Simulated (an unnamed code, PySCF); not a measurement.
Energy difference R1 → P1, each structure at its B3LYP-D3(BJ)/def2-TZVP stationary point, reached from a drawn start; harmonic modes at that level show minima.
R1, H8O2SiSn (SMILES O.[SiH3][O][SnH3]) (charge 0, multiplicity 1):
```xyz
12

Si    -1.8928     0.6763     0.0793
O     -0.4022     0.0107    -0.0472
Sn     1.4113     0.5838     0.5882
H     -1.9446     2.0173    -0.5575
H     -2.8600    -0.2184    -0.5985
H     -2.2937     0.8328     1.5012
H      1.9928    -0.6912     1.5520
H      2.3205     0.9517    -0.7979
H      1.0673     1.9789     1.5273
O      1.1664    -1.8901    -1.2740
H      0.3152    -1.4719    -1.0622
H      1.1198    -2.7798    -0.9106
```
P1, H8O2SiSn (SMILES O[SiH3].[OH][SnH3]) (charge 0, multiplicity 1):
```xyz
12

Si    -1.6710     1.2543     0.3039
O     -0.3529     0.6476     1.1190
H     -2.2751     0.0941    -0.3738
H     -1.2563     2.2775    -0.6834
H     -2.6327     1.8682     1.2496
H      0.1631     1.2444     1.6674
O      0.7007    -2.0718     0.5631
Sn     1.5993    -1.1410    -0.9344
H      0.2059    -1.4193     1.0749
H      2.4076    -2.3981    -1.7586
H      2.6925     0.0238    -0.3072
H      0.4191    -0.3798    -1.9205
```

| level | reaction energy (kJ/mol) |
|---|---|
| HF/def2-SVPD | 32.3 |
| SVWN5/def2-TZVPPD | 28.7 |
| PBE/def2-TZVPPD | 23.4 |
| PBE-D3(BJ)/def2-TZVPPD | 24.0 |
| PBE-D4/def2-TZVPPD | 24.4 |
| BLYP-D3(BJ)/def2-TZVPPD | 24.4 |
| revPBE/def2-TZVPPD | 21.2 |
| revPBE-D3(BJ)/def2-TZVPPD | 22.3 |
| PBE0-D3(BJ)/def2-TZVPPD | 26.5 |
| M06-2X/def2-TZVPPD | 30.2 |
| CAM-B3LYP-D4/def2-TZVPPD | 27.2 |
| wB97M-V/def2-TZVPPD | 27.7 |
| MP2/def2-SVPD | 33.7 |
| CCSD(T)/def2-TZVPPD | 30.1 |

P less R. No zero-point or thermal terms; no spin–orbit coupling. One arrangement of each flexible species, with no search for the lowest. No counterpoise correction.

Cores are frozen in the correlated methods. In cc and def2 sets filled d and f shells under p-block atoms count as core.

Run with the unnamed code; PySCF for M06-2X and the D3/D4 terms. Each number belongs to the level named beside it. Elements past Kr take the def2 small-core potentials, without spin–orbit coupling.
